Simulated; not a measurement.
C12H14CoN2O4S2, that is trans-[Co(NCS)2(acac)2]- with one electron fewer, relaxed as a doublet with UKS PBE-D4/def2-SVP, starting from the PBE-D4/def2-SVP geometry of the charge -1 singlet. Force threshold 0.03 eV/Å.

The gap within one spin of the relaxed charge 0 doublet nearly closes, so an electron or hole may be smeared out by delocalisation error. The name describes the singlet; other states may take another shape.

Start:

```xyz
35

Co    0.003   -0.002   -0.001
N     1.215   -1.422    0.213
C     1.938   -2.357    0.368
S     2.938   -3.626    0.576
N    -1.208    1.419   -0.215
C    -1.946    2.344   -0.357
S    -2.962    3.602   -0.551
O     0.137   -0.174   -1.897
C     0.998    0.444   -2.604
C     0.914    0.134   -4.086
C     1.977    1.344   -2.130
C     2.129    1.688   -0.770
C     3.205    2.673   -0.359
O     1.431    1.248    0.201
H     1.659    0.697   -4.678
H     1.067   -0.953   -4.240
H    -0.105    0.373   -4.450
H     2.655    1.804   -2.861
H     3.802    3.030   -1.218
H     3.876    2.191    0.382
H     2.732    3.539    0.147
O    -0.130    0.170    1.895
C    -0.994   -0.443    2.602
C    -0.904   -0.141    4.085
C    -1.976   -1.340    2.128
C    -2.126   -1.686    0.768
C    -3.213   -2.659    0.354
O    -1.425   -1.251   -0.202
H    -1.666   -0.685    4.674
H     0.107   -0.410    4.451
H    -1.026    0.950    4.241
H    -2.657   -1.797    2.858
H    -3.792   -3.037    1.217
H    -2.753   -3.511   -0.185
H    -3.899   -2.156   -0.358
```

Problem. Estimate the energy that the relaxation releases and the steps that it takes.

Solution. 0.8 kcal/mol, in 5 steps; 27 s on 2 threads of AMD EPYC 7R13 on a shared host and a share (18 GiB) of an NVIDIA H100 80GB HBM3. No frequencies were taken in this run, so the end may be a saddle point.

Problem. Does the start keep its bonding and symmetry?

Solution. By distances, no bond broke or formed. The bond that changes most is Co1–N5, from 1.88 to 1.84 Å (atoms count from 1). Point group Ci at the start, Ci at the end, both within 0.05 Å.

Problem. Predict the relaxed structure.

Solution. 
Cartesian coordinates in Å:
```
Co 0.003 -0.001 -0.001
N 1.187 -1.395 0.213
C 1.913 -2.329 0.363
S 2.906 -3.588 0.564
N -1.182 1.391 -0.213
C -1.923 2.316 -0.351
S -2.934 3.563 -0.537
O 0.132 -0.180 -1.897
C 0.998 0.440 -2.605
C 0.911 0.133 -4.082
C 1.972 1.340 -2.125
C 2.130 1.689 -0.767
C 3.204 2.669 -0.356
O 1.430 1.248 0.209
H 1.657 0.697 -4.670
H 1.061 -0.954 -4.238
H -0.108 0.373 -4.447
H 2.650 1.799 -2.855
H 3.798 3.023 -1.217
H 3.874 2.188 0.385
H 2.733 3.535 0.151
O -0.125 0.178 1.895
C -0.993 -0.440 2.603
C -0.903 -0.137 4.080
C -1.971 -1.336 2.122
C -2.128 -1.685 0.764
C -3.208 -2.658 0.352
O -1.424 -1.250 -0.211
H -1.665 -0.682 4.666
H 0.108 -0.403 4.448
H -1.026 0.954 4.237
H -2.651 -1.793 2.851
H -3.785 -3.034 1.216
H -2.747 -3.511 -0.186
H -3.894 -2.160 -0.363
```
Bond lengths: 8 × C–C 1.41 to 1.51 Å; 4 × C–O 1.28 Å; 4 × Co–O 1.91 Å; 2 × C–N 1.19 Å; 2 × C–S 1.62 Å; 2 × Co–N 1.84 Å; 14 × C–H 1.10 to 1.11 Å.
